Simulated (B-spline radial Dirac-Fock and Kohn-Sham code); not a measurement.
## Scattering functions of Ra⁴⁺

System: the Ra⁴⁺ ion in the configuration [Xe] 4f14 5d10 6s2 6p4.

Model: Dirac-Fock densities. Program: a radial finite-basis atomic code. f₀ is the Fourier transform of the spherical electron density, S the Waller-Hartree incoherent function, and s = sin θ/λ.

| s (Å⁻¹) | f₀ | S |
| --- | --- | --- |
| 0 | 84.000 | 0.000 |
| 0.05 | 83.174 | 0.833 |
| 0.07 | 82.409 | 1.572 |
| 0.09 | 81.430 | 2.478 |
| 0.11 | 80.266 | 3.502 |
| 0.14 | 78.248 | 5.160 |
| 0.18 | 75.227 | 7.436 |
| 0.22 | 72.045 | 9.659 |
| 0.28 | 67.335 | 12.781 |
| 0.35 | 62.257 | 16.054 |
| 0.45 | 55.891 | 20.199 |
| 0.57 | 49.378 | 24.797 |
| 0.72 | 42.664 | 30.108 |
| 0.91 | 36.027 | 35.919 |
| 1.15 | 29.584 | 41.612 |
| 1.45 | 23.412 | 47.055 |
| 1.84 | 18.064 | 52.926 |
| 2.32 | 14.567 | 58.938 |
| 2.94 | 11.880 | 64.705 |
| 3.72 | 8.955 | 69.347 |
| 4.7 | 6.369 | 73.076 |
| 5.95 | 4.874 | 76.204 |
| 7.53 | 3.921 | 78.700 |

f₀ starts at the number of electrons, 84, and has fallen to half at s ≈ 0.74 Å⁻¹. The sum of ⟨r²⟩ over the electrons is 45.66 bohr².

Values without a named source are computed, but for edge energies of neutral atoms, which are taken from tables.
